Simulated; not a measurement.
Results of a calculation; reference values are marked as such.
The curium ion Cm3+, 93 electrons, occupied as [Rn] 5f7.

Level of theory: scalar-relativistic Kohn-Sham, PBE, spin-unpolarised, spherical densities, finite nucleus; Fermi nuclear charge, rms radius 5.8153 fm (a radial shooting solver on a logarithmic mesh with Libxc functionals).

Energy parts (eV):
total: -848935.81
kinetic: 1015833.30
electron-nucleus: -2162416.45
Hartree: 311498.91
exchange-correlation: -13851.57

Orbitals (lengths in bohr, moments of r in powers of bohr; <r^-3> diverges for s and p1/2):
orbital  occ.  eigenvalue (eV)      <r^2>  <r^-3>      <r>
1s          2        -128726.6  0.0002317       -  0.01280
2s          2        -24493.90   0.003441       -  0.05371
2p          6        -20050.11   0.003149   57040  0.05065
3s          2        -6290.197    0.02205       -   0.1387
3p          6        -5068.559    0.02404   14070   0.1439
3d         10        -4074.333    0.02010    1502   0.1312
4s          2        -1663.042     0.1008       -   0.2989
4p          6        -1264.482     0.1189    3784   0.3237
4d         10        -886.3389     0.1291   371.4   0.3351
4f         14        -494.3826     0.1250   84.54   0.3275
5s          2        -397.4231     0.4205       -   0.6134
5p          6        -271.5153     0.5377   940.4   0.6923
5d         10        -145.0774     0.7346   76.66   0.8045
6s          2         -79.9259      2.006       -    1.341
6p          6         -49.6622      3.053   153.0    1.651
5f          7         -30.7145      1.738   8.701    1.199

The highest occupied level is 5f at -30.714 eV. The electron density at the nucleus is 9.65e+06 e/bohr^3 (large components only). For comparison, the ionisation energy in NIST's Atomic Spectra Database is 37.7 eV (semi-empirical). In exact Kohn-Sham theory the highest level is minus the ionisation energy, but local and semilocal functionals leave it too shallow, through self-interaction and a potential that decays too fast; potentials with the right tail come closer. Summed over all electrons, <r^2> = 50.28 bohr^2, which gives a Langevin (diamagnetic) susceptibility term of -39.8 x 10^-6 cm^3/mol.

Beside tabulated values, note that spin-unpolarised runs miss the spin-polarisation part of the exchange energy of open shells, and scalar-relativistic runs lack spin-orbit coupling.

The run behind this took 0.18 s on one thread (processor not recorded).
